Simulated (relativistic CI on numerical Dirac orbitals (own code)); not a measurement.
# Ts LIII: q coefficients and field-shift factors

These numbers are calculated, not measured: Dirac-Coulomb-Breit CI, orbitals from a KLI potential per configuration, derivatives by finite differences, unscaled Slater integrals, QED left out (own radial code, finite nucleus).

CI space (outside the closed core [Kr] 4d10 4f14): 5s²5p³, 5s²5p²5d, 5s5p⁴, 5s²5p5d², 5p⁵, 5s²5p²5f, 5s5p³5d, 5s²5p5f². Levels of other configurations are missing.

With x = (α/α₀)² − 1 an excitation energy changes as ω = ω₀ + qx; K = 2q/ω₀ is the relative enhancement. Terms are leading LS components, so labels can repeat. The field-shift factor is F = δν/δ⟨r²⟩ for the transition from the lowest level.

Lowest level 5s²5p³ ²P°3/2.

| Level | ω₀ (cm⁻¹) | q (cm⁻¹) | F (GHz/fm²) |
| --- | --- | --- | --- |
| 5s²5p²5d ²D3/2 | 1519354 | 101400 | 559 |
| 5s²5p²5d ²D5/2 | 2048645 | 589900 | 772 |
| 5s²5p³ ⁴S°3/2 | 2894215 | 5.594e+06 | -16100 |
| 5s²5p³ ²D°5/2 | 2930863 | 5.567e+06 | -16000 |
| 5s²5p³ ²P°1/2 | 2987339 | 5.581e+06 | -16000 |
| 5s²5p²5f ²F°5/2 | 3875614 | 604700 | 1060 |
| 5s5p⁴ ⁴P5/2 | 3923415 | 5.725e+06 | -58600 |
| 5s²5p²5f ²F°7/2 | 4030299 | 718300 | 1230 |
| 5s5p⁴ ²S1/2 | 4048820 | 5.713e+06 | -57800 |
| 5s5p⁴ ²P3/2 | 4056637 | 5.676e+06 | -56500 |
| 5s²5p²5d ⁴F5/2 | 4410409 | 5.694e+06 | -15500 |
| 5s²5p²5d ⁴D1/2 | 4417051 | 5.704e+06 | -15600 |
| 5s²5p²5d ⁴F3/2 | 4418218 | 5.7e+06 | -15900 |
| 5s²5p²5d ²G7/2 | 4453160 | 5.687e+06 | -15400 |
| 5s²5p²5d ²D5/2 | 4556096 | 5.626e+06 | -15500 |
| 5s²5p²5d ²D3/2 | 4564140 | 5.603e+06 | -16900 |
| 5s²5p²5d ²P1/2 | 4575816 | 5.616e+06 | -16100 |
| 5s²5p²5d ⁴D7/2 | 4869486 | 6.181e+06 | -15200 |
| 5s²5p²5d ²G9/2 | 4913186 | 6.154e+06 | -15200 |
| 5s²5p²5d ²P3/2 | 4933986 | 6.187e+06 | -15500 |
| 5s²5p²5d ²F5/2 | 4946677 | 6.178e+06 | -15300 |
| 5s²5p²5d ⁴P5/2 | 5030078 | 6.166e+06 | -15800 |
| 5s²5p²5d ²F7/2 | 5040416 | 6.166e+06 | -15200 |

At this charge energies of transitions that change n are usually good to better than 1 %, and those within a shell (Δn = 0) to a few per cent.

Which transition from the lowest level has the largest |K|?

5s²5p³ ⁴S°3/2 at 2894215 cm⁻¹, K = 3.87.
